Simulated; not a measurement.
Reactions of `C[SiH2][Zn][NH2]`.

Calculated with an electronic-structure code (gas phase, PBE0-D4/def2-TZVP geometries, no zero-point term in ΔE). CCSD(T)/CBS adds triple-zeta CCSD(T) − MP2 to the extrapolated MP2 energy (def2 sets, frozen cores). This one scheme is used for every species. Functionals use def2-TZVPP. For Ga, Ti outer-core shells are correlated without core-valence functions, which leaves a few kJ/mol of doubt a bond. Scalar relativity is left out up to krypton. One conformer a species, not always the lowest.

```tsv
reaction	PBE0-D4 (eV)
`C[SiH2][Zn][NH2]` → `C[SiH]` + `[NH2][ZnH]`	2.80
`C[SiH2][Zn][NH2]` → `[CH3][Zn][NH2]` + `[SiH2]`	3.00
`C[SiH2][Zn][NH2]` + CH₃OH → `C[O][Zn][NH2]` + `C[SiH3]`	0.07
`C[SiH2][Zn][NH2]` + CH₃SH → `C[S][Zn][NH2]` + `C[SiH3]`	-0.56
`C[SiH2][Zn][NH2]` + `[SH][Ti]([Cl])([Cl])[Cl]` → `C[SiH2][S][Ti]([Cl])([Cl])[Cl]` + `[NH2][ZnH]`	-0.60
`C[SiH2][Zn][NH2]` + PH₃ → `C[SiH2]P` + `[NH2][ZnH]`	0.00
`C[SiH2][Zn][NH2]` + `[GaH3]` → `C[SiH2][GaH2]` + `[NH2][ZnH]`	0.06
`C[SiH2][Zn][NH2]` + `N[SiH2]F` → `C[SiH2]N[SiH2]F` + `[NH2][ZnH]`	-0.29
`C[SiH2][Zn][NH2]` + H₂O → `[NH2][Zn][OH]` + `C[SiH3]`	-0.02
`C[SiH2][Zn][NH2]` + `NB(O)F` → `C[SiH2]OB(N)F` + `[NH2][ZnH]`	-0.74
```

(1) Give the CCSD(T)/CBS values in the same order. (Best estimate.)

Largest T1 diagnostic: 0.026, for `[SH][Ti]([Cl])([Cl])[Cl]`, so its coupled-cluster energy is less sure.

## Answers

(1) Computed: 2.66, 2.78, -0.08, -0.65, -0.66, 0.01, 0.07, -0.38, -0.16, -0.87 eV.

Wall-clock times of runs on species here (3 to 13 atoms): PBE0-D4/def2-TZVPP single point (22 runs), 0.2 to 8.6 s each on 2 to 4 threads, plus one NVIDIA H100 GPU for 2 of the runs; PBE0-D4/def2-TZVP vibrational analysis (20 runs), 0.8 s to 4.9 min each on 2 to 4 threads, plus one NVIDIA H100 GPU for one of the runs. They ran on various AMD EPYC, Arm Neoverse and Intel Xeon processors (where recorded). Some hosts and some GPUs were shared, and the program was a development build.
